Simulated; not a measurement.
Spin states of PdH, started linear. Each multiplicity (2, 4) was relaxed separately, from its own PBE0/def2-TZVP with def2 ECPs geometry; that of the doublet:

```xyz
2

Pd    -0.0001    -0.0165    -0.7658
H      0.0001     0.0165     0.7658
```

Charge 0. Energies are electronic, without zero-point terms. Only these multiplicities were tried. The multiplicity alone is fixed; the spatial state is the one that the search reached.

Question: What spin state does CCSD(T)/def2-TZVP with def2 ECPs (unrestricted) prefer here?

Answer: Doublet < quartet. The doublet lies lowest; the quartet follows 64.6 kcal/mol above it.

```csv
state,ΔE (kcal/mol),<S²> of the reference,point group,bonding,Hessian
doublet,0.0,0.77,C∞v,same bonds,minimum
quartet,64.6,3.76,C∞v,same bonds,minimum
```

- doublet: Distances (Å): Pd1–H2 1.522.
- quartet: Bond lengths (Å): Pd1–H2 1.649.

Frozen orbitals beyond the core potentials: 0. Spin–orbit coupling is left out, which matters for heavy atoms.
